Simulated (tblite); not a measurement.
C6H11FOSi.
Atom-mapped SMILES: `[CH2:1]=[C:2]([CH3:3])[Si@@H:4]([CH:5]=[O:6])[C@@H:7]([CH3:8])[F:9]` (hydrogens: H10, H11 on C1; H12, H13, H14 on C3; H15 on Si4; H16 on C5; H17 on C7; H18, H19, H20 on C8)

Computed geometry: GFN2-xTB, gas phase.

Q: Give the optimised bond lengths and angles.

A: 
```tsv
bond	length (pm)	order
C1=C2	132.9	double
C2–C3	149.8	single
C2–Si4	188.8	single
Si4–C5	193.1	single
C5=O6	120.5	double
Si4–C7	192.5	single
C7–C8	151.8	single
C7–F9	139.7	single
C1–H10	107.7	single
C1–H11	108.0	single
C3–H12, C3–H13, C3–H14	108.8	single
Si4–H15	147.0	single
C5–H16	110.9	single
C7–H17	109.7	single
C8–H18, C8–H19, C8–H20	108.7	single
```

Bonds in one row agree within 1 pm and their mean is given. Orders are formal, as drawn. A selection of angles:
```tsv
angle	degrees
C2–C1–H10	122.4
C2–C1–H11	121.7
H10–C1–H11	115.8
C1–C2–C3	121.4
C1–C2–Si4	123.5
C3–C2–Si4	115.0
C2–C3–H12	109.7
C2–C3–H14	111.3
H12–C3–H13	107.4
H12–C3–H14	109.2
C2–Si4–C5	108.4
C2–Si4–C7	112.9
C2–Si4–H15	112.8
C5–Si4–C7	106.7
C5–Si4–H15	106.8
C7–Si4–H15	108.8
Si4–C5–O6	123.0
Si4–C5–H16	117.7
O6–C5–H16	119.2
Si4–C7–C8	114.0
Si4–C7–F9	107.0
Si4–C7–H17	112.4
C8–C7–F9	108.5
C8–C7–H17	110.0
F9–C7–H17	104.4
C7–C8–H18	110.8
C7–C8–H19	110.0
H18–C8–H19	108.5
```

Dihedral angles: C1–C2–Si4–C5 -116° (anticlinal); C2–Si4–C5–O6 -38° (synclinal); C2–Si4–C7–C8 79° (synclinal).

Si4 (SiH silicon) is tetrahedral (angles from 106.7° to 112.9°). Of the pairs four or more bonds apart, O6···H12 is among the closest relative to their van der Waals radii: 2.53 Å, 93 % of the sum of Bondi's values. The 3 C–C bonds span 1.329 Å (C1=C2, drawn double) to 1.518 Å (C7–C8, drawn single), a spread of 0.189 Å. The C–Si distances run from 1.888 Å (C2–Si4, drawn single) to 1.931 Å (Si4–C5, drawn single), a spread of 0.043 Å.

Point group: C1 (no symmetry element, even within 0.4 Å). Its GFN2-xTB frequencies are all real (lowest 36 cm⁻¹). The numbers are those of one conformer. 3 starts were optimised and ended at 0.00, 0.45 and 0.61 kcal/mol (GFN2-xTB); the lowest of these is shown.

Wall-clock times with 20 atoms in the input: GFN2-xTB harmonic vibrations run, 1.5 s; GFN2-xTB geometry optimisation, 4.2 s. They ran on one thread of Arm Neoverse N1. Each time covers all that its run computed. The hosts were shared, so the times are rough.
